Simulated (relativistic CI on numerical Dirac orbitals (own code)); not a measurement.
**Electric-dipole lines of Es76+**

Computed by Dirac-Coulomb-Breit CI, separate exchange-only KLI orbitals for each configuration, model QED, unscaled Slater integrals (own radial code, finite nucleus).

Configuration list (outside the closed core [Ne]): 3s2 3p6 3d5, 3s2 3p5 3d6, 3s2 3p4 3d7, 3s 3p6 3d6, 3p6 3d7, 3s 3p5 3d7, 3s2 3p6 3d4 4s, 3s2 3p6 3d4 4p, 3s2 3p4 3d6 4s, 3s2 3p6 3d4 4d, 3s2 3p5 3d5 4s, 3s2 3p4 3d6 4p, 3s2 3p6 3d4 4f, 3s2 3p5 3d5 4p, 3s 3p5 3d6 4s, 3s2 3p6 3d3 4s2, 3s 3p5 3d6 4p, 3s2 3p6 3d3 4s 4p, 3s 3p6 3d5 4s, 3s2 3p5 3d4 4s2. Levels of other configurations are missing.

```tsv
λ vac (nm)	Lower	Upper	A (s⁻¹)	log gf	S velocity/length
0.63152	3s2 3p6 3d5 4G_11/2 [12]	3s2 3p5 3d6 2G°_9/2 [279]	2.50e+13	0.17	0.88
0.63437	3s2 3p6 3d5 2G_7/2 [20]	3s2 3p5 3d6 2F°_5/2 [281]	3.90e+13	0.15	0.90
0.63515	3s2 3p6 3d5 2I_13/2 [15]	3s2 3p5 3d6 2H°_11/2 [277]	4.87e+13	0.55	0.88
0.63785	3s2 3p5 3d6 2I°_13/2 [55]	3s2 3p4 3d7 4G_11/2 [346]	5.27e+13	0.59	0.90
0.63813	3s2 3p5 3d6 4I°_15/2 [52]	3s2 3p4 3d7 4H_13/2 [343]	6.21e+13	0.72	0.90
0.63853	3s2 3p6 3d5 6S_5/2 [2]	3s2 3p5 3d6 4D°_7/2 [252]	1.68e+13	-0.09	0.95
0.63927	3s2 3p6 3d5 2H_11/2 [3]	3s2 3p5 3d6 2G°_9/2 [254]	4.32e+13	0.42	0.89
0.63987	3s2 3p6 3d5 2H_11/2 [39]	3s2 3p5 3d6 2H°_11/2 [306]	4.52e+13	0.52	0.94
0.63993	3s2 3p6 3d5 2H_11/2 [39]	3s2 3p5 3d6 2G°_9/2 [305]	4.11e+13	0.40	0.89
0.64017	3s2 3p5 3d6 2H°_11/2 [65]	3s2 3p4 3d7 2G_9/2 [352]	5.96e+13	0.56	0.92
0.64269	3s2 3p6 3d5 2G_9/2 [6]	3s2 3p5 3d6 2G°_9/2 [254]	1.90e+13	0.07	0.95
0.64336	3s2 3p6 3d5 2F_7/2 [8]	3s2 3p5 3d6 2D°_5/2 [256]	3.83e+13	0.15	0.91
0.64349	3s2 3p6 3d5 4G_7/2 [4]	3s2 3p5 3d6 4D°_7/2 [252]	1.93e+13	-0.02	0.94
0.64586	3s2 3p6 3d5 2H_9/2 [19]	3s2 3p5 3d6 2H°_9/2 [274]	2.16e+13	0.13	0.95
0.64693	3s2 3p6 3d5 2G_9/2 [6]	3s2 3p5 3d6 4D°_7/2 [252]	1.79e+13	-0.05	0.89
0.64967	3s2 3p6 3d5 4G_11/2 [12]	3s2 3p5 3d6 2H°_11/2 [266]	1.39e+13	0.02	0.93
0.65024	3s2 3p6 3d5 2I_13/2 [15]	3s2 3p5 3d6 2I°_13/2 [268]	2.39e+13	0.33	0.93
0.65225	3s2 3p6 3d5 4G_11/2 [12]	3s2 3p5 3d6 4F°_9/2 [264]	1.43e+13	-0.04	0.88
0.68278	3s2 3p5 3d6 4H°_13/2 [48]	3s 3p6 3d6 4G_11/2 [318]	3.23e+13	0.43	0.93
0.68317	3s2 3p5 3d6 4G°_11/2 [28]	3s 3p6 3d6 4F_9/2 [284]	4.42e+13	0.49	0.95
0.68363	3s2 3p5 3d6 4D°_7/2 [31]	3s 3p6 3d6 4P_5/2 [287]	4.27e+13	0.25	0.97
0.68446	3s2 3p5 3d6 6F°_11/2 [46]	3s 3p6 3d6 6D_9/2 [315]	4.08e+13	0.46	0.95
1.5046	3s2 3p6 3d5 2F_7/2 [8]	3s2 3p5 3d6 2F°_5/2 [87]	3.51e+12	-0.15	0.86
1.5069	3s2 3p6 3d5 6S_5/2 [2]	3s2 3p5 3d6 4D°_3/2 [76]	4.04e+12	-0.26	0.83
1.5085	3s2 3p6 3d5 2H_11/2 [3]	3s2 3p5 3d6 2G°_9/2 [82]	4.38e+12	0.17	0.75
1.5089	3s2 3p6 3d5 4G_7/2 [4]	3s2 3p5 3d6 2D°_5/2 [81]	5.35e+12	0.04	0.79
1.5129	3s2 3p6 3d5 2G_9/2 [6]	3s2 3p5 3d6 2F°_7/2 [83]	6.14e+12	0.23	0.76
1.5135	3s2 3p6 3d5 4G_11/2 [12]	3s2 3p5 3d6 2H°_9/2 [121]	4.38e+12	0.18	0.77
1.5174	3s2 3p6 3d5 2D_5/2 [7]	3s2 3p5 3d6 2D°_3/2 [85]	4.78e+12	-0.18	0.84
1.5196	3s2 3p6 3d5 2I_13/2 [15]	3s2 3p5 3d6 2H°_11/2 [123]	6.03e+12	0.40	0.74
1.5209	3s2 3p6 3d5 2D_5/2 [1]	3s2 3p5 3d6 2P°_3/2 [36]	5.72e+12	-0.10	0.78
1.5211	3s2 3p6 3d5 4G_9/2 [14]	3s2 3p5 3d6 2F°_7/2 [120]	4.36e+12	0.08	0.80
1.5237	3s2 3p6 3d5 2D_5/2 [1]	3s2 3p5 3d6 2D°_5/2 [35]	6.64e+12	0.14	0.91
1.5277	3s2 3p6 3d5 2G_9/2 [6]	3s2 3p5 3d6 2G°_9/2 [82]	1.82e+12	-0.20	0.87
1.5405	3s2 3p6 3d5 6S_5/2 [2]	3s2 3p5 3d6 2F°_5/2 [67]	2.14e+12	-0.34	0.88
1.5443	3s2 3p5 3d6 2D°_5/2 [35]	3s2 3p4 3d7 2D_5/2 [157]	1.01e+13	0.34	0.84
1.5454	3s2 3p6 3d5 2H_11/2 [3]	3s2 3p5 3d6 2G°_9/2 [74]	1.60e+12	-0.24	0.78
1.5459	3s2 3p6 3d5 2H_11/2 [3]	3s2 3p5 3d6 2H°_11/2 [73]	5.11e+12	0.34	0.87
1.5489	3s2 3p5 3d6 4G°_11/2 [28]	3s2 3p4 3d7 4G_11/2 [143]	3.99e+12	0.24	0.93
1.5655	3s2 3p6 3d5 2G_9/2 [6]	3s2 3p5 3d6 2G°_9/2 [74]	2.72e+12	0.00	0.93
1.5677	3s2 3p6 3d5 4G_7/2 [4]	3s2 3p5 3d6 4D°_7/2 [68]	1.84e+12	-0.27	0.87
1.5741	3s2 3p6 3d5 2F_7/2 [8]	3s2 3p5 3d6 2G°_7/2 [77]	2.93e+12	-0.06	0.82
1.5820	3s2 3p6 3d5 2D_5/2 [1]	3s2 3p5 3d6 4D°_7/2 [33]	1.94e+12	-0.23	0.92
1.5931	3s2 3p6 3d5 4G_11/2 [12]	3s2 3p5 3d6 4G°_11/2 [106]	2.65e+12	0.08	0.84
1.5959	3s2 3p6 3d5 2I_13/2 [15]	3s2 3p5 3d6 2I°_13/2 [109]	2.89e+12	0.19	0.85
```

Terms are leading LS components. Brackets give the number of a level in order of energy, since labels repeat. The list gives strong lines, with weight on those to low levels, among the lowest 400 of 9879 levels, so that lines to higher ones, which can be the strongest, are missing. Levels whose partners in the same complex of configurations lie outside the list can be far off, and so can their lines. Rates are taken at the computed energies, electric ones in the length gauge. A velocity-to-length ratio far from 1 marks an uncertain rate.

At this charge energies of transitions that change n are usually good to better than 1 %, and those within a shell (Δn = 0) to a few per cent.

LS names give the leading component of a level, which can be under half, so a name can repeat, a term be missing and a line seem to break the LS rules.

The calculation behind this took 19 s of wall time on one thread (processor not recorded).
